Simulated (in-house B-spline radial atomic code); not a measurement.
Configurations of Np3+, with energies counted from [Rn] 5f4. Computed with an all-electron radial atomic-structure program (B-spline basis): Dirac-Hartree-Fock, average of configuration, Fermi nucleus of rms radius 5.74355 fm. Energies include first-order Breit, QED and recoil terms.

Occupations are held fixed; configurations that lie above the ionisation limit could autoionise.

| configuration | E - E(ref) (eV) | highest orbital | its <r> (bohr) |
| --- | --- | --- | --- |
| [Xe] 4f14 5d10 5f4 6s2 6p5 7d1 | 38.583 | 7d5/2 | 5.468 |
| [Xe] 4f14 5d10 5f4 6s2 6p5 9s1 | 43.408 | 9s1/2 | 9.325 |
| [Xe] 4f14 5d10 5f4 6s2 6p5 8d1 | 43.631 | 8d5/2 | 8.939 |
| [Xe] 4f14 5d9 5f4 6s2 6p6 7s1 | 111.61 | 7s1/2 | 3.235 |
| [Xe] 4f14 5d9 5f4 6s2 6p6 9s1 | 129.03 | 9s1/2 | 9.265 |
| [Xe] 4f14 5d9 5f4 6s2 6p6 10p1 | 132.51 | 10p3/2 | 15.14 |
| [Xe] 4f14 5d9 5f4 6s2 6p6 10g1 | 135.73 | 10g7/2 | 34.71 |

(1) Order these further configurations by energy, lowest first.
A. [Rn] 5f3 8d1
B. [Xe] 4f14 5d10 5f4 5g1 6s2 6p5
C. [Rn] 5f3 5g1
D. [Xe] 4f14 5d9 5f4 6s2 6p6 10s1
E. [Rn] 5f3 10d1

(2) How far above the reference does [Xe] 4f14 5d10 5f4 6s2 6p5 10g1 lie?

(3) How far above the reference does [Rn] 5f3 10s1 lie?

(4) How far above the reference does [Rn] 5f3 7p1 lie?

Results:

(1) C (22.39 eV), A (22.469 eV), E (26.741 eV), B (43.498 eV), D (131.79 eV).

(2) 50.053 eV; its least bound orbital is 10g7/2 with <r> = 34.72 bohr.

(3) 25.011 eV; its least bound orbital is 10s1/2 with <r> = 13.4 bohr.

(4) 10.785 eV; its least bound orbital is 7p3/2 with <r> = 4.083 bohr.

Cost: 16 timed runs behind this needed 1.3 to 12 s of wall time each (median 3.5 s), on one thread (processor not recorded).
